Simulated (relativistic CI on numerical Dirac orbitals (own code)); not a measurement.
**What each ingredient does to the levels of Cn¹⁰⁹⁺**

Base calculation: Dirac-Coulomb-Breit CI, separate exchange-only KLI orbitals for each configuration, a model potential for QED, unscaled Slater integrals.

Configuration list (outside the closed core 1s2): 2s, 2p, 3s, 3p, 3d, 4s, 4p, 4d, 4f, 5s, 5p, 5d, 5f, 5g, 6s, 6p, 6d. Levels of other configurations are missing.

Variants: (1) configuration mixing switched off. Shifts of the energy above 2s ²S1/2, in eV, for the lowest level and the first level of each name with at least 55 % of one term (blank where a level changes its place among those of its configuration and J or its character, or is not in the variant):

```csv
Level,Base,Δ(1)
2s ²S1/2,0.0,0.0
2p ²P°1/2,293.3,+0.7
2p ²P°3/2,11989.2,-0.4
3s ²S1/2,32021.5,-0.6
3p ²P°1/2,32082.8,-0.8
3p ²P°3/2,35580.7,-0.5
3d ²D3/2,35584.3,-0.5
3d ²D5/2,36322.8,-0.5
4s ²S1/2,42629.2,-0.6
4p ²P°1/2,42651.3,-0.9
4p ²P°3/2,44095.2,-0.5
4d ²D3/2,44097.3,-0.5
4f ²F°5/2,44412.4,-0.5
4d ²D5/2,44413.2,-0.5
4f ²F°7/2,44558.4,-0.5
5s ²S1/2,47309.0,-0.6
5p ²P°1/2,47319.4,-0.8
5p ²P°3/2,48043.4,-0.5
5d ²D3/2,48044.5,-0.5
5f ²F°5/2,48206.1,-0.5
5d ²D5/2,48206.5,-0.5
5g ²G7/2,48281.3,-0.5
```

At this charge energies of transitions that change n are usually good to better than 1 %, and those within a shell (Δn = 0) to a few per cent.

Ionisation energy from the two ground configurations alone: base 54952.7 eV.

Two timed runs behind this needed 1.3 s of wall time each, on one thread (processor not recorded).
